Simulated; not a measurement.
CH$_{6}$InNO, SMILES `[CH3][In]([NH2])[OH]`. Charge 0, multiplicity 1. In: def2 effective core potential.

Z-matrix (Å, degrees):
```
C
In 1 2.128
H 1 1.089 2 109.1
H 1 1.090 2 110.4 3 120.5
H 1 1.090 2 109.9 3 -119.6
N 2 2.021 1 130.5 3 -161.1
O 2 1.997 1 117.3 3 12.9
H 6 1.009 2 118.6 1 -162.7
H 6 1.009 2 119.5 1 -24.9
H 7 0.959 2 113.5 1 -176.6
```

(1) What are the harmonic wavenumbers in cm⁻¹ at PBE0-D4/def2-TZVP (finite differences of forces, unscaled)? (Best estimate.)

(2) Is this a minimum?

(3) Give the ideal-gas thermochemistry at 298.15 K and 1 bar (rigid rotor, harmonic oscillator; point group C1, symmetry number 1).

(4) Rotational constants (cm⁻¹)?

## Answers

(1) The program gave: 19, 100, 134, 140, 261, 312, 335, 519, 585, 604, 699, 721, 760, 790, 1200, 1451, 1454, 1554, 3071, 3163, 3175, 3575, 3679, 3899.

(2) Yes, all 24 modes are real.

(3) Zero-point energy 192.6 kJ/mol; H(298) − E = 216.1 kJ/mol; entropy 377.5 J/(mol·K), of which translation 172.4, rotation 109.9, vibration 95.2; G(298) − E = 103.6 kJ/mol. Modes under 100 cm⁻¹ are hindered rotations or soft bends, so the harmonic entropy is rough.

(4) 0.1746, 0.1368, 0.078.

Wall-clock times of runs on this molecule (10 atoms): PBE0-D4/def2-TZVP relaxation, 20 s; PBE0-D4/def2-TZVP vibrational analysis, 89 s. They ran on 4 threads of Arm Neoverse V2. The hosts were shared, and the program was a development build.
